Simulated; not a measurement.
Results of a calculation; reference values are marked as such.
All-electron atom: neutral francium in [Rn] 7s1.

Code: a radial shooting solver on a logarithmic mesh with Libxc functionals. Model: scalar-relativistic Kohn-Sham, PBE, spin-unpolarised, spherical densities, point nucleus; hard spherical wall at 20 bohr.

Energy parts (hartree):
part                       energy
total                 -24258.6004
kinetic                27953.8866
electron-nucleus      -60959.8873
Hartree                 9175.2683
exchange-correlation    -427.8679

Orbitals (lengths in bohr, moments of r in powers of bohr):
| orbital | occ. | eigenvalue (hartree) | <r^2> | <r^4> |
|---|---|---|---|---|
| 1s | 2 | -3727.129 | 0.0003051 | 2.616e-07 |
| 2s | 2 | -681.8225 | 0.004594 | 0.00003681 |
| 2p | 6 | -576.0611 | 0.004006 | 0.00003194 |
| 3s | 2 | -168.1851 | 0.02945 | 0.001307 |
| 3p | 6 | -138.3929 | 0.03102 | 0.001506 |
| 3d | 10 | -110.3857 | 0.02575 | 0.001158 |
| 4s | 2 | -40.69150 | 0.1382 | 0.02740 |
| 4p | 6 | -30.94514 | 0.1597 | 0.03737 |
| 4d | 10 | -20.40942 | 0.1764 | 0.04836 |
| 4f | 14 | -8.97315 | 0.1863 | 0.06422 |
| 5s | 2 | -8.15043 | 0.6284 | 0.5585 |
| 5p | 6 | -5.27511 | 0.8070 | 0.9431 |
| 5d | 10 | -2.11746 | 1.221 | 2.343 |
| 6s | 2 | -1.04569 | 3.483 | 17.90 |
| 6p | 6 | -0.44860 | 5.799 | 53.19 |
| 6d | 0 | -0.00757 | 56.00 | 5899 |
| 7s | 1 | -0.07970 | 34.66 | 1927 |
| 7p | 0 | -0.02175 | 76.36 | 8641 |

The highest occupied level is 7s at -2.169 eV. The pressure on the wall is 0.0000222 GPa. The density falls to 0.001 e/bohr^3 at r = 4.89 bohr. Summed over all electrons, <r^2> = 100.9 bohr^2, which gives a Langevin (diamagnetic) susceptibility term of -79.9 x 10^-6 cm^3/mol.

Cost: the run behind this needed 0.33 s of wall time on one thread (processor not recorded).
